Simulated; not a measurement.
The numbers below are computed, except where a source is named.
All-electron atom: K+ in [Ar]. Code: a radial shooting solver on a logarithmic mesh with Libxc functionals. Model: Dirac Kohn-Sham, BLYP, spin-unpolarised, spherical densities, point nucleus.

Unscreened Slater integrals over Kohn-Sham orbitals (cm^-1). Large and small components are both included.

F0(3p3/2,3p3/2): 138960
F2(3p3/2,3p3/2): 69146
F0(3p3/2,3p1/2): 139380
G2(3p3/2,3p1/2): 69341
F0(3p3/2,3s1/2): 146960
G1(3p3/2,3s1/2): 96817
F0(3p3/2,2p3/2): 190830
F2(3p3/2,2p3/2): 33511
G0(3p3/2,2p3/2): 13158
G2(3p3/2,2p3/2): 13365
F0(3p1/2,3p1/2): 139810
F0(3p1/2,3s1/2): 147460
G1(3p1/2,3s1/2): 97248
F0(3p1/2,2p3/2): 191910
G2(3p1/2,2p3/2): 13414
F0(3s1/2,3s1/2): 156380
F0(3s1/2,2p3/2): 208800
G1(3s1/2,2p3/2): 15949
F0(2p3/2,2p3/2): 572040
F2(2p3/2,2p3/2): 266720

The calculation behind this needed 0.1 s on one thread (processor not recorded).
